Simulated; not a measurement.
The actinium ion Ac41+, configuration [Kr] 4d10 4f2.

Method: scalar-relativistic Kohn-Sham, PBE, spin-unpolarised, spherical densities, point nucleus; computed with a radial shooting solver on a logarithmic mesh with Libxc functionals.

Energy parts (eV):
part                       energy
total                  -671931.99
kinetic                 785084.95
electron-nucleus      -1608558.41
Hartree                 161719.75
exchange-correlation    -10178.27

Orbitals (lengths in bohr, moments of r in powers of bohr):
| orbital | occ. | eigenvalue (eV) | <1/r> | <r> | <r^2> |
|---|---|---|---|---|---|
| 1s | 2 | -108849.4 | 116.0 | 0.01431 | 0.0002866 |
| 2s | 2 | -21501.10 | 27.30 | 0.06016 | 0.004304 |
| 2p | 6 | -18322.90 | 23.15 | 0.05563 | 0.003791 |
| 3s | 2 | -6638.877 | 10.14 | 0.1544 | 0.02729 |
| 3p | 6 | -5746.355 | 8.969 | 0.1577 | 0.02883 |
| 3d | 10 | -4943.898 | 8.345 | 0.1431 | 0.02386 |
| 4s | 2 | -2776.598 | 4.681 | 0.3202 | 0.1154 |
| 4p | 6 | -2462.557 | 4.220 | 0.3373 | 0.1287 |
| 4d | 10 | -2148.541 | 3.905 | 0.3393 | 0.1317 |
| 4f | 2 | -1841.966 | 3.648 | 0.3167 | 0.1140 |

The highest occupied level is 4f at -1842.0 eV. The density falls to 0.001 e/bohr^3 at r = 0.97 bohr. Summed over all electrons, <r^2> = 3.047 bohr^2, which gives a Langevin (diamagnetic) susceptibility term of -2.41 x 10^-6 cm^3/mol. For comparison, the ionisation energy in NIST's Atomic Spectra Database is 1900 eV (theoretical). In exact Kohn-Sham theory the highest level is minus the ionisation energy, but local and semilocal functionals leave it too shallow, through self-interaction and a potential that decays too fast; potentials with the right tail come closer.

Beside tabulated values, note that spin-unpolarised runs miss the spin-polarisation part of the exchange energy of open shells, and scalar-relativistic runs lack spin-orbit coupling.

Cost: the run behind this took 0.13 s (wall time) on one thread (processor not recorded).
